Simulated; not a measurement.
Spin states of HfCl2(OH) ([OH][Hf]([Cl])[Cl]). Each multiplicity (2, 4) was relaxed separately from this start (or a copy with other small noise):

```xyz
5

Hf    -0.1100     0.3715    -0.2782
Cl    -1.6875    -1.2383    -0.1949
Cl    -0.3963     2.1402    -1.5808
O      1.1820    -0.2238     0.8142
H      1.0119    -1.0497     1.2396
```

Charge 0. Energies are electronic, without zero-point terms. Only these multiplicities were tried. The multiplicity alone is fixed; the spatial state is the one that the search reached.

### Question
Give the order of the spin states from PBE0/def2-TZVP with def2 ECPs (unrestricted).

### Answer
Doublet < quartet. The doublet lies lowest; the quartet follows 112.5 kcal/mol above it.

```csv
state,ΔE (kcal/mol),<S²>,point group,bonding,Hessian
doublet,0.0,0.75,C2v,"centre trigonal planar (bonds: 2 Cl–Hf, 1 Hf–O, 1 H–O)",minimum
quartet,112.5,3.76,C1,"centre planar, distorted Y shape with one narrow Cl–Hf–O angle (bonds: 2 Cl–Hf, 1 Hf–O, 1 H–O)",minimum
```

- doublet: distances Hf1–Cl2 2.347 Å, Hf1–Cl3 2.347 Å, Hf1–O4 1.890 Å; angles at Hf1 119, 119, 123°.
- quartet: distances Hf1–Cl2 2.522 Å, Hf1–Cl3 2.355 Å, Hf1–O4 2.144 Å; angles at Hf1 61, 142, 157°.

Spin–orbit coupling is left out, which matters for heavy atoms.
